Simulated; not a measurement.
Species: CN (charge 0, doublet). SMILES: [N][C]
Coordinates optimised at B3LYP-D3(BJ)/def2-TZVP:
```xyz
2

C      0.0000     0.0000    -0.6258
N      0.0000     0.0000     0.5364
```
Charge 0, spin multiplicity 2.

Quantity: vertical ionisation energy (to the triplet state of charge +1; each state is the SCF solution reached for its spin; the UHF <S^2> is 2.13 for the triplet (pure: 2.00) and 1.12 for the doublet (pure: 0.75); for the triplet T1 is 0.063; for the doublet T1 is 0.086), in eV. Correlated levels leave the core frozen unless marked. Open shells are spin-unrestricted. Spin-orbit coupling is left out. No relativistic terms. CBS(X,Y): correlation extrapolated as X^-3; Hartree-Fock from the larger set.

```
level                                 program  vertical ionisation energy (eV)
------------------------------------  -------  -------------------------------
SVWN5/def2-TZVPD                      unnamed                            14.64
r2SCAN/def2-TZVPD                     unnamed                                ?
B3LYP/def2-TZVPD                      unnamed                                ?
wB97M-V/def2-TZVPD                    unnamed                            14.05
CCSD/aug-cc-pVTZ                      unnamed                            14.07
CCSD/def2-QZVPPD                      unnamed                            14.09
CCSD(T)/CBS(aug-cc-pVTZ,aug-cc-pVQZ)  unnamed                            14.30
```

Task: Some entries are withheld; supply them.

Result: 
- r2SCAN/def2-TZVPD, vertical ionisation energy (eV): 14.14
- B3LYP/def2-TZVPD, vertical ionisation energy (eV): 14.24
